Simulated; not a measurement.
The gradient vanishes at this geometry of Si6.

```xyz
6

Si     2.1992     0.1336     0.6340
Si     1.2154     1.8376    -0.6340
Si    -0.5871     1.0168     0.4709
Si    -2.1992    -0.1336    -0.6340
Si    -1.2154    -1.8376     0.6340
Si     0.5871    -1.0168    -0.4709
```
Charge 0, spin multiplicity 1.

**Question.** Is this stationary point a minimum or a saddle point for PBE0-D3(BJ)/def2-TZVP, restricted? Give the evidence from the Hessian.

**Answer.** First-order saddle, 132i cm⁻¹. Vibrational wavenumbers (cm⁻¹): 132i, 41, 136, 167, 184, 251, 378, 381, 387, 439, 504, 504. The lowest imaginary mode moves mainly Si3, Si6, Si4, Si1, Si2. Stepping along it and relaxing lowers the energy by 36.20 kJ/mol: the atoms rearrange to a network that is three-dimensional, 9 bonds (2 Si with 2 neighbours, 3 Si with 3 neighbours, 1 Si with 5 neighbours), and the point group is then Cs (minimum). The finite-difference Hessian keeps the D3 coordination weights fixed. Another start of this set ends 15.68 kJ/mol lower than the final point (three-dimensional, 9 bonds (2 Si with 2 neighbours, 2 Si with 3 neighbours, 2 Si with 4 neighbours); C2). The multiplicity was held at 1; other spin states were not compared, and one may lie lower.
